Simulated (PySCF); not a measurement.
## Correlation energy of Th⁷³⁺ (thorium, charge +73)

Starting occupation: [Ne] 3s2 3p5, 3p1/2 with m_j = -1/2, +1/2, 3p3/2 with m_j = -1/2, +1/2, +3/2. Calculation: PySCF 2.14, in an uncontracted even-tempered set (17 s from 28 bohr⁻², ratio 2.4; 15 p from 36 bohr⁻², ratio 2.4; 4 d from 130 bohr⁻², ratio 2.6; 4 f from 190 bohr⁻², ratio 2.6); X2C-1e with screened-nucleus spin-orbit coupling, Gaussian nucleus. Frozen: 1s2; 15 electrons correlated; the 50 highest virtual spinors left out.

MP2 pair energies summed by pair of shells (mhartree):

```csv
pair,energy,share (%)
2p1/2-2p3/2,-90.09,13.2
2p3/2-2p3/2,-89.38,13.1
3p1/2-3p3/2,-67.78,9.9
2p3/2-3p3/2,-46.89,6.9
3p3/2-3p3/2,-42.96,6.3
2p3/2-2s1/2,-41.92,6.1
2p3/2-3p1/2,-41.64,6.1
3p3/2-3s1/2,-40.47,5.9
3p1/2-3p1/2,-26.93,3.9
3p1/2-3s1/2,-24.87,3.6
2p3/2-3s1/2,-24.50,3.6
2p1/2-2s1/2,-23.22,3.4
2p1/2-2p1/2,-22.77,3.3
2p1/2-3p3/2,-20.44,3.0
2p1/2-3p1/2,-14.50,2.1
2s1/2-2s1/2,-12.95,1.9
2s1/2-3p3/2,-11.70,1.7
2s1/2-3p1/2,-10.98,1.6
3s1/2-3s1/2,-10.84,1.6
2p1/2-3s1/2,-9.94,1.5
2s1/2-3s1/2,-8.50,1.2
```

Total MP2 correlation energy: -683.28 mhartree.

At this charge the one-electron X2C treatment keeps the bare 1/r₁₂, with no two-electron picture change or Breit term. The effect here is smaller than on the frozen 1s shell.
